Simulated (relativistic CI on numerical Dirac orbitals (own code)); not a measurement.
## Energy levels of Md LXIV

Calculated at this level of theory: Dirac-Coulomb-Breit CI, KLI orbitals optimised for each configuration, QED by a radiative potential, unscaled Slater integrals (own radial code, finite nucleus).

Configuration list (outside the closed core [Ar] 3d10): 4s2.4p6.4d2, 4s2.4p6.4d.4f, 4s2.4p5.4d3, 4s2.4p5.4d2.4f, 4s.4p6.4d3, 4s.4p6.4d2.4f, 4s2.4p6.4f.5s, 4s2.4p6.4d.5s, 4s2.4p6.4d.5p, 4s2.4p6.4f2, 4s2.4p5.4f3, 4s.4p6.4f3, 4s2.4p6.4f.5p, 4s2.4p5.4f2.5p, 4s.4p6.4f2.5p. Double excitations out of closed p, d and f shells are left out; levels of such configurations are missing from the list, as are those of other unlisted configurations, and high levels can miss mixing partners.

The lowest level is 4s2.4p6.4d2 3F_2, with 70 % of that term; Hund's rules for 4s2.4p6.4d2 give 3F with J = 2, in agreement.

```
No.  Configuration  Term  J   E (Ry)    %  Landé g  Lifetime (s)         jj configuration (%)
  1    4s2.4p6.4d2    3F  2   0.0000   70    0.775                               4d3/2^2 (99)
  2    4s2.4p6.4d2    3P  0   1.0769   65               8.85e-02                 4d3/2^2 (99)
  3    4s2.4p6.4d2    3F  3   6.9181  100    1.073      1.28e-07            4d3/2 4d5/2 (100)
  4    4s2.4p6.4d2    3P  2   7.3755   50    1.163      2.78e-07             4d3/2 4d5/2 (99)
  5    4s2.4p6.4d2    3P  1   7.5610  100    1.491      2.13e-07            4d3/2 4d5/2 (100)
  6    4s2.4p6.4d2    1G  4   7.5698   75    1.050      1.00e-04             4d3/2 4d5/2 (99)
  7    4s2.4p6.4d2    3F  4  14.2046   75    1.180      9.91e-08                 4d5/2^2 (99)
  8    4s2.4p6.4d2    1D  2  14.5899   47    1.198      9.59e-08                4d5/2^2 (100)
  9    4s2.4p6.4d2    1S  0  15.7015   65               7.58e-08                 4d5/2^2 (99)
 10    4s2.4p5.4d3   3D°  2  19.4508   28    1.082      4.02e-11         4p3/2^3 4d3/2^3 (99)
 11    4s2.4p5.4d3   5D°  1  19.7904   24    1.029      2.42e-11         4p3/2^3 4d3/2^3 (97)
 12    4s2.4p5.4d3   3P°  0  19.8722   50               8.52e-09         4p3/2^3 4d3/2^3 (99)
 13    4s2.4p5.4d3   3F°  3  20.0108   26    1.058      8.41e-11         4p3/2^3 4d3/2^3 (99)
 14    4s2.4p5.4d3   5F°  3  25.8388   37    1.263      6.05e-11   4p3/2^3 4d3/2^2 4d5/2 (99)
 15    4s2.4p5.4d3   5S°  2  26.1469   25    1.482      5.34e-11   4p3/2^3 4d3/2^2 4d5/2 (98)
 16    4s2.4p5.4d3   5G°  4  26.1708   31    1.182      1.08e-10   4p3/2^3 4d3/2^2 4d5/2 (99)
 17    4s2.4p5.4d3   5D°  2  26.4494   38    1.115      2.42e-11   4p3/2^3 4d3/2^2 4d5/2 (98)
 18    4s2.4p5.4d3   5D°  1  26.4827   40    1.008      3.86e-11   4p3/2^3 4d3/2^2 4d5/2 (99)
 19    4s2.4p5.4d3   3G°  5  26.5994   33    1.133      5.13e-11   4p3/2^3 4d3/2^2 4d5/2 (98)
 20    4s2.4p5.4d3   5D°  0  26.6156   41               4.02e-11   4p3/2^3 4d3/2^2 4d5/2 (98)
 21    4s2.4p5.4d3   3F°  4  26.6451   28    1.070      5.85e-11   4p3/2^3 4d3/2^2 4d5/2 (98)
 22    4s2.4p5.4d3   3G°  3  26.6463   43    1.030      4.31e-11   4p3/2^3 4d3/2^2 4d5/2 (98)
 23    4s2.4p5.4d3   3H°  6  26.6490   42    1.101      7.53e-03  4p3/2^3 4d3/2^2 4d5/2 (100)
 24    4s2.4p5.4d3   3G°  4  27.0356   34    1.089      1.08e-10   4p3/2^3 4d3/2^2 4d5/2 (99)
 25    4s2.4p5.4d3   3D°  2  27.1067   33    1.201      5.05e-11   4p3/2^3 4d3/2^2 4d5/2 (99)
 26    4s2.4p5.4d3   3S°  1  27.1180   32    1.609      2.27e-11   4p3/2^3 4d3/2^2 4d5/2 (99)
 27    4s2.4p5.4d3   3G°  3  27.2159   27    1.129      3.15e-11   4p3/2^3 4d3/2^2 4d5/2 (98)
 28    4s2.4p5.4d3   1H°  5  27.5119   32    1.064      1.22e-10   4p3/2^3 4d3/2^2 4d5/2 (99)
 29    4s2.4p5.4d3   3G°  3  27.7578   42    0.850      1.77e-12   4p3/2^3 4d3/2^2 4d5/2 (66)
 30    4s2.4p5.4d3   3F°  4  27.9485   42    1.192      1.75e-10   4p3/2^3 4d3/2^2 4d5/2 (98)
 31    4s2.4p5.4d3   3F°  2  28.0897   23    1.091      3.24e-12   4p3/2^3 4d3/2^2 4d5/2 (88)
 32    4s2.4p5.4d3   3F°  2  28.2914   24    0.963      1.77e-12   4p3/2^3 4d3/2^2 4d5/2 (72)
 33    4s2.4p5.4d3   3D°  3  28.6973   46    1.229      7.33e-11   4p3/2^3 4d3/2^2 4d5/2 (98)
 34    4s2.4p5.4d3   3D°  1  29.1543   25    0.925      1.52e-12   4p3/2^3 4d3/2^2 4d5/2 (61)
 35    4s2.4p5.4d3   3D°  1  29.2217   43    0.743      3.26e-13   4p3/2^3 4d3/2^2 4d5/2 (97)
 36  4s2.4p6.4d.4f   3H°  4  29.6526   81    0.832      2.43e-10             4d3/2 4f5/2 (99)
 37  4s2.4p6.4d.4f   3F°  2  31.2485   37    0.814      2.51e-13             4d3/2 4f5/2 (62)
 38  4s2.4p6.4d.4f   3G°  4  31.9515   36    1.080      7.81e-12             4d3/2 4f7/2 (81)
 39  4s2.4p6.4d.4f   3F°  3  32.1940   41    1.133      2.71e-12             4d3/2 4f7/2 (76)
 40  4s2.4p6.4d.4f   3H°  5  32.4595   48    1.055      1.16e-11             4d3/2 4f7/2 (77)
 41  4s2.4p6.4d.4f   3P°  2  32.4850   32    1.367      1.39e-11             4d3/2 4f7/2 (63)
 42  4s2.4p6.4d.4f   3G°  3  32.7387   43    0.866      1.46e-13             4d3/2 4f5/2 (65)
 43    4s2.4p5.4d3   5F°  4  32.8355   31    1.257      1.15e-10   4p3/2^3 4d3/2 4d5/2^2 (98)
 44  4s2.4p6.4d.4f   3D°  1  33.1529   29    0.934      1.72e-13             4d3/2 4f5/2 (61)
 45    4s2.4p5.4d3   5G°  5  33.1688   44    1.220      3.38e-11   4p3/2^3 4d3/2 4d5/2^2 (95)
 46    4s2.4p5.4d3   3D°  2  33.2366   32    1.131      5.27e-11   4p3/2^3 4d3/2 4d5/2^2 (94)
 47    4s2.4p5.4d3   5G°  6  33.3784   48    1.177      1.34e-07   4p3/2^3 4d3/2 4d5/2^2 (99)
 48    4s2.4p5.4d3   3P°  1  33.6821   60    1.481      1.64e-11   4p3/2^3 4d3/2 4d5/2^2 (98)
 49    4s2.4p5.4d3   3F°  4  33.7197   29    1.200      4.20e-11   4p3/2^3 4d3/2 4d5/2^2 (98)
 50    4s2.4p5.4d3   3I°  7  33.7272  100    1.133      3.55e-07  4p3/2^3 4d3/2 4d5/2^2 (100)
 51    4s2.4p5.4d3   3D°  3  33.7412   27    1.140      1.41e-11   4p3/2^3 4d3/2 4d5/2^2 (97)
 52    4s2.4p5.4d3   3G°  5  33.7846   37    1.152      6.86e-11   4p3/2^3 4d3/2 4d5/2^2 (98)
 53    4s2.4p5.4d3   3D°  2  34.0482   24    1.382      4.54e-12   4p3/2^3 4d3/2 4d5/2^2 (82)
 54    4s2.4p5.4d3   3D°  3  34.0810   31    1.262      2.28e-11   4p3/2^3 4d3/2 4d5/2^2 (96)
 55    4s2.4p5.4d3   1G°  4  34.2656   32    1.150      2.72e-11   4p3/2^3 4d3/2 4d5/2^2 (98)
 56    4s2.4p5.4d3   3F°  3  34.3454   35    1.264      6.68e-12   4p3/2^3 4d3/2 4d5/2^2 (93)
 57    4s2.4p5.4d3   3H°  6  34.3670   69    1.107      3.18e-07  4p3/2^3 4d3/2 4d5/2^2 (100)
 58    4s2.4p5.4d3   3D°  1  34.3925   55    0.806      1.43e-11   4p3/2^3 4d3/2 4d5/2^2 (99)
 59    4s2.4p5.4d3   3P°  0  34.4905   77               9.46e-11   4p3/2^3 4d3/2 4d5/2^2 (97)
 60    4s2.4p5.4d3   3G°  5  34.4981   55    1.110      3.81e-12   4p3/2^3 4d3/2 4d5/2^2 (85)
 61    4s2.4p5.4d3   3G°  4  34.5504   31    1.092      1.45e-12   4p3/2^3 4d3/2 4d5/2^2 (74)
 62    4s2.4p5.4d3   1D°  2  34.7012   41    0.948      2.00e-11   4p3/2^3 4d3/2 4d5/2^2 (98)
 63    4s2.4p5.4d3   3G°  4  35.0607   36    1.111      4.44e-12   4p3/2^3 4d3/2 4d5/2^2 (84)
 64  4s2.4p6.4d.4f   3F°  3  35.2873   22    1.075      1.51e-12   4p3/2^3 4d3/2 4d5/2^2 (69)
 65    4s2.4p5.4d3   3D°  2  35.3919   27    1.018      1.38e-12   4p3/2^3 4d3/2 4d5/2^2 (64)
 66    4s2.4p5.4d3   1H°  5  35.4718   35    1.064      2.01e-12   4p3/2^3 4d3/2 4d5/2^2 (78)
 67    4s2.4p5.4d3   3P°  1  35.6045   38    1.095      1.54e-11   4p3/2^3 4d3/2 4d5/2^2 (97)
 68    4s2.4p5.4d3   3F°  3  35.6585   35    1.072      6.51e-13   4p3/2^3 4d3/2 4d5/2^2 (81)
 69    4s2.4p5.4d3   3D°  1  35.8105   30    1.046      1.35e-12   4p3/2^3 4d3/2 4d5/2^2 (63)
 70    4s2.4p5.4d3   3P°  0  35.8639   57               1.39e-12   4p3/2^3 4d3/2 4d5/2^2 (68)
```

Energies count from the lowest computed level; ° marks odd parity; lifetimes are radiative, by E1, M1, E2, M2, E3 decay to levels of this space only. Filled j subshells are mostly left out of the jj labels.

The mean weight of the leading LS term, summed over parents, in these 70 levels is 43 %, and that of the leading jj configuration (from the same eigenvectors) 90 %, so jj coupling describes them better and the LS labels are nominal.

At this charge energies of transitions that change n are usually good to better than 1 %, and those within a shell (Δn = 0) to a few per cent.

LS names give the leading component of a level, which can be under half, so a name can repeat, a term be missing and a line seem to break the LS rules.

Time and hardware: the calculation behind this took 2 s (wall time) on one thread of AMD EPYC 7R43 (Zen 3). The host was shared with other jobs.
